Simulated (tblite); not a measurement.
A tight-binding relaxation on `C/C=C/C[B](C)[GeH3]`.

Computed with GFN2-xTB geometry optimisation, gas phase (tblite 0.8.0). Start geometry: from a force field or distance geometry. The input is one job of a driver script: a line of settings, then coordinates in Å.

Command:
```bash
OMP_NUM_THREADS=1 python probes_run.py task.json out
```

Input:
```
{"job": {"kind": "relax", "xc": "GFN2-xTB", "basis": "xTB"}, "charge": 0, "multiplicity": 1}
C      3.219200    -1.295400    -0.739500
C      2.005800    -0.843300     0.011600
C      1.308000     0.196100    -0.394600
C      0.111100     0.591800     0.406400
B     -1.242700     0.506600    -0.440800
C     -1.927500     1.945000    -0.671500
Ge    -2.594700    -0.914700     0.097700
H      3.135800    -0.928300    -1.783200
H      3.332800    -2.401400    -0.734100
H      4.150500    -0.855200    -0.306900
H      1.703600    -1.387000     0.933900
H      1.560000     0.753500    -1.291300
H      0.006000    -0.074200     1.326200
H      0.303200     1.614500     0.787600
H     -2.814900     1.776500    -1.285900
H     -1.230100     2.684400    -1.062400
H     -2.251200     2.247100     0.370800
H     -2.106500    -2.347300    -0.136600
H     -3.892300    -0.587800    -0.674900
H     -2.781300    -0.670300     1.642600
```

Output:
```
step      E/eV     max force
  0    -555.19366    2.116
  1    -555.39950    1.632
  2    -555.60898    1.127
  3    -555.66996    1.080
  4    -555.72459    0.439
  5    -555.76381    0.512
  6    -555.79756    0.468
  7    -555.83000    0.401
  8    -555.85565    0.339
  9    -555.87601    0.326
... (129 lines left out)
139    -556.11967    0.021
140    -556.11978    0.021
141    -556.11988    0.023
142    -556.11996    0.021
143    -556.12002    0.015
144    -556.12006    0.012
145    -556.12010    0.017
146    -556.12012    0.016
147    -556.12014    0.011
148    -556.12015    0.009
```

«max force» is the largest atomic force in eV/Å.

Problem. From which step on does the largest force stay under 0.1 eV/Å, and how much energy is left to gain from there?

Solution. From step 85 (0.092 eV/Å), 21.5 meV above the end.

In short: energy lowered by 21.4 kcal/mol over 148 steps; largest atomic force 0.009 eV/Å at the end.

Problem. Where do the atoms end?

Solution. 0.753 Å rms from the input after alignment:
```
atom  x, y, z in Å
C1     2.6214   -1.3376   -0.9957
C2     1.6345   -0.7928   -0.0191
C3     1.1721    0.4496   -0.0263
C4     0.1614    0.9823    0.9548
B5    -1.1424    0.7501    0.1038
C6    -1.6512    1.8362   -0.9065
Ge7   -2.1054   -1.0190    0.2425
H8     2.9112   -0.5827   -1.7228
H9     2.1921   -2.1890   -1.5241
H10    3.5141   -1.6892   -0.4785
H11    1.3062   -1.4851    0.7476
H12    1.4938    1.1415   -0.7937
H13    0.2070    0.3989    1.8757
H14    0.3925    2.0223    1.1862
H15   -1.7910    1.4176   -1.9049
H16   -1.0232    2.7207   -0.9955
H17   -2.6434    2.1716   -0.5954
H18   -1.3040   -2.2441   -0.0752
H19   -3.3169   -1.1897   -0.6261
H20   -2.6340   -1.3508    1.6081
```

On one thread, Intel Xeon at 2.50 GHz (x86_64) (shared host), this took 3.5 s wall, 3.1 s CPU.
Labels such as C1 count atoms from 1, the log's own numbers from 0.
